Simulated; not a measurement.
Values are calculated unless marked as measured or tabulated.
All-electron atom: the actinium ion Ac3+ in [Xe] 4f14 5d10 6p6 7s2 (not the ground configuration). Code: a radial shooting solver on a logarithmic mesh with Libxc functionals. Model: Dirac Kohn-Sham, PBE, spin-unpolarised, spherical densities, point nucleus.

Unscreened Slater integrals over Kohn-Sham orbitals (cm^-1). Large and small components are both included.

\begin{tabular}{lr}
integral & value \\ \hline
F0(7s1/2,7s1/2) & 60443 \\
F0(7s1/2,6p3/2) & 71414 \\
G1(7s1/2,6p3/2) & 9191.3 \\
F0(7s1/2,6p1/2) & 72699 \\
G1(7s1/2,6p1/2) & 6473.6 \\
F0(7s1/2,5d5/2) & 77863 \\
G2(7s1/2,5d5/2) & 3998.1 \\
F0(6p3/2,6p3/2) & 104090 \\
F2(6p3/2,6p3/2) & 57338 \\
F0(6p3/2,6p1/2) & 109100 \\
G2(6p3/2,6p1/2) & 57390 \\
F0(6p3/2,5d5/2) & 126040 \\
F2(6p3/2,5d5/2) & 43229 \\
G1(6p3/2,5d5/2) & 13081 \\
G3(6p3/2,5d5/2) & 12599 \\
F0(6p1/2,6p1/2) & 115330 \\
F0(6p1/2,5d5/2) & 137360 \\
G3(6p1/2,5d5/2) & 18468 \\
F0(5d5/2,5d5/2) & 204280 \\
F2(5d5/2,5d5/2) & 108500 \\
F4(5d5/2,5d5/2) & 73770 \\
\end{tabular}

Timing: the run behind this took 0.25 s of wall time on one thread (processor not recorded).
